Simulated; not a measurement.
Task: The mean radii <r> (bohr) of the occupied orbitals of an atom or ion are listed with their occupations. Calculated with a radial shooting solver on a logarithmic mesh with Libxc functionals: Dirac Kohn-Sham, exchange-only B88, spin-unpolarised, spherical densities, point nucleus.

| orbital | occ. | <r> |
|---|---|---|
| 1s1/2 | 2 | 0.01081 |
| 2s1/2 | 2 | 0.04451 |
| 2p1/2 | 2 | 0.03519 |
| 2p3/2 | 4 | 0.04757 |
| 3s1/2 | 2 | 0.1172 |
| 3p1/2 | 2 | 0.1092 |
| 3p3/2 | 4 | 0.1313 |
| 3d3/2 | 4 | 0.1122 |
| 3d5/2 | 6 | 0.1184 |
| 4s1/2 | 2 | 0.2521 |
| 4p1/2 | 2 | 0.2487 |
| 4p3/2 | 4 | 0.2898 |
| 4d3/2 | 4 | 0.2821 |
| 4d5/2 | 6 | 0.2934 |
| 4f5/2 | 6 | 0.2738 |
| 4f7/2 | 8 | 0.2791 |
| 5s1/2 | 2 | 0.5053 |
| 5p1/2 | 2 | 0.5177 |
| 5p3/2 | 4 | 0.6018 |
| 5d3/2 | 4 | 0.6470 |
| 5d5/2 | 6 | 0.6742 |
| 6s1/2 | 2 | 1.081 |
| 6p1/2 | 2 | 1.182 |
| 6p3/2 | 4 | 1.439 |
| 5f5/2 | 6 | 0.8534 |
| 5f7/2 | 8 | 0.8775 |
| 7s1/2 | 1 | 2.698 |
| 6d3/2 | 3 | 2.028 |

Name the element and its charge. Open shells, if any, fill j = l - 1/2 first.

Result: Z = 106, seaborgium, charge +2: Sg2+ in [Rn] 5f14 6d3 7s1. The 1s radius gives Z: for a bare nucleus <r> = (2 gamma + 1)/(2Z) with gamma = sqrt(1 - (Z/c)^2), 0.0107 bohr for Z = 106, and screening makes it slightly larger (0.01081 here). The occupations add up to 104, and the charge is Z minus that.

Run time: the calculation behind this took 0.31 s of wall time on one thread (processor not recorded).
